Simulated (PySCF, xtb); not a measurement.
Si(F)(OH)2(OMe) (CH5FO3Si), SMILES CO[Si](O)(O)F.

Geometry optimised at r2SCAN-D4/def2-SVP. The structure was generated by enumeration, and PubChem lists no compound with its InChIKey, so it may never have been made. One conformer was computed; it need not be the lowest.

Calculation: IEF-PCM-M06-2X/def2-SVP run with PySCF.

The values are the electrostatic part of the solvation free energy, E(continuum) − E(gas) at the gas-phase geometry, in a cavity of scaled van der Waals radii (PySCF's table); cavitation and dispersion terms are not included. In vacuum the orbital gap is 11.88 eV. The dipole moment in vacuum is 0.46 D.

Computed values in water (ε = 78.36), N,N-dimethylformamide (ε = 37.22), 2-propanol (ε = 19.26):
| solvent | ε | ΔG(elec) (kcal/mol) | dipole (D) | gap (eV) |
|---|---|---|---|---|
| water | 78.36 | -9.1 | 0.61 | 12.15 |
| N,N-dimethylformamide | 37.22 | -8.9 | 0.60 | 12.14 |
| 2-propanol | 19.26 | -8.5 | 0.59 | 12.13 |

For comparison, GFN2-xTB/ALPB(water) (xtb, at the GFN2-xTB geometry, all terms of that model) gives -10.0 kcal/mol.
